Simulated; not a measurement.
PBE against PBE0 for Ge2H10Si2 (SMILES [GeH3][SiH2][SiH2][GeH3]), multiplicity 1. Each level is taken at its own relaxed geometries (where no basis is named, def2-TZVP; DFT functionals carry a dispersion term only where D3 is named).

The structure compared is the lowest at PBE0 among those that both levels reach and that pass the checks made (modes over 15 cm⁻¹, clear bonding, no singlet with degenerate open orbitals and, where defined, T1 under 0.022 for singlets or 0.03 for open shells and <S²> within 0.1 of the pure value). Its geometry at PBE0:

```xyz
14

Ge     1.9129    -2.2904     0.4612
Si     0.9334    -0.3883    -0.5880
Si    -0.9338     0.3877     0.5873
Ge    -1.9126     2.2909    -0.4607
H      2.3621    -1.9383     1.8894
H      0.8916    -3.4375     0.5452
H      3.1384    -2.7870    -0.3254
H      0.5269    -0.7476    -1.9758
H      1.9470     0.7004    -0.6757
H     -0.5274     0.7460     1.9753
H     -1.9477    -0.7007     0.6742
H     -3.1373     2.7879     0.3268
H     -0.8906     3.4373    -0.5447
H     -2.3628     1.9397    -1.8889
```
Charge 0, spin multiplicity 1.

```
quantity                                                                                                                                       PBE   PBE0  PBE − PBE0
-------------------------------------------------------------------------------------------------------------------------------------------  -----  -----  ----------
[GeH3][SiH2][SiH2][GeH3] (C2) above [GeH3][SiH2][SiH2][GeH3] (C2h) [another conformation, Ge–Si–Si–Ge torsions 62° against 180°] (kcal/mol)    0.2    0.2         0.0
C2v saddle (mode on H atoms) above the C2 minimum (kcal/mol)                                                                                   1.1    1.2         0.0
[GeH3][SiH2][SiH2][GeH3] (C2) above [GeH3][SiH2][SiH2][GeH3] (C2h) [another conformation, Ge–Si–Si–Ge torsions 61° against 180°] (kcal/mol)    0.2    0.2         0.0
mean Ge–H bond (Å)                                                                                                                           1.548  1.538      +0.010
mean Si–Ge bond (Å)                                                                                                                          2.394  2.383      +0.011
mean Si–H bond (Å)                                                                                                                           1.499  1.490      +0.009
mean Si–Si bond (Å)                                                                                                                          2.347  2.339      +0.009
highest mode (cm⁻¹)                                                                                                                           2155   2217         -62
harmonic zero-point energy (kcal/mol)                                                                                                        48.94  50.63       -1.69
```

Energy differences are electronic, without zero-point terms. The ab initio and DFT runs are restricted. Only some starts were tried; other isomers or loose complexes may lie lower. Modes are matched by rank, not by symmetry. 

PBE0 is itself an approximate functional, so these are differences between two approximations. Differences are taken before rounding.
Bonds are judged by distance (1.2 times the sum of covalent radii, 1.32 for bridging hydrogen, 1.5 where pieces are held stiffly; atoms across a flat four-ring of two O, N, S or halogen bridges, and doubly bridged s-block atoms, are not joined).
